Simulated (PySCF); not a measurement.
# Electric field gradients of Rh(C5H4Cl)(CO)2 ([O+]#[C-]->[Rh+]1234(<-[C-]#[O+])<-[cH]5[cH]->1[cH]->2[c-]->3(Cl)[cH]->45, C7H4ClO2Rh)

Geometry:
```tsv
atom	x (Å)	y (Å)	z (Å)
Rh1	0.042	-0.003	-0.838
C2	-1.148	-0.059	1.060
Cl3	-2.863	-0.134	1.167
C4	-0.381	1.152	1.115
C5	0.973	0.762	1.082
C6	1.037	-0.680	1.071
C7	-0.277	-1.194	1.111
H8	-0.784	2.161	1.151
H9	1.831	1.434	1.093
H10	1.952	-1.271	1.080
H11	-0.587	-2.235	1.146
C12	1.350	0.000	-2.145
O13	2.169	0.000	-2.946
C14	-1.265	-0.004	-2.151
O15	-2.082	-0.005	-2.952
```

[PySCF integrals, density fitting: field gradients with picture change; PBE0/pcSseg-1 (x2c-TZVPall-2c with s functions decontracted on Rh), two-component X2C with spin–orbit coupling (screened-nuclear two-electron part), no solvent, Gaussian nuclear model, structure from PBE0-D3(BJ)/def2-SVP]

Quadrupole moments (barn): 35Cl -0.08165, 17O -0.02558.

Q: Give Vzz, the asymmetry η and eQq/h.

A: 
```csv
nucleus,atoms,Vzz (au),η,eQq/h (MHz)
35Cl,Cl3,4.139,0.05,-79.4
17O,O13/O15,0.276,0.15,-1.66
```

Q: Where would the pure NQR of 35Cl at Cl3 lie?

A: I = 3/2: ν = ½|eQq/h|(1 + η²/3)^½ = 40 MHz, an estimate for the free molecule; solids mostly lie some per cent lower.

Q: What do the heavy atoms' gradients become without picture change?

A: 
```csv
atoms,with picture change,without
Rh1,-1.952,-1.744
```

Vzz in au. Without picture change the untransformed operator acts on decoupled orbitals, whose amplitude near the nucleus is too large, though p and d parts of opposite sign can make the total fall.

Time and hardware: the PySCF run behind this (15 atoms in its input) took 11 min (wall time) on one thread of Intel Xeon Platinum 8488C, with a peak memory of 2.2 GiB. The host was shared, so the time is rough.
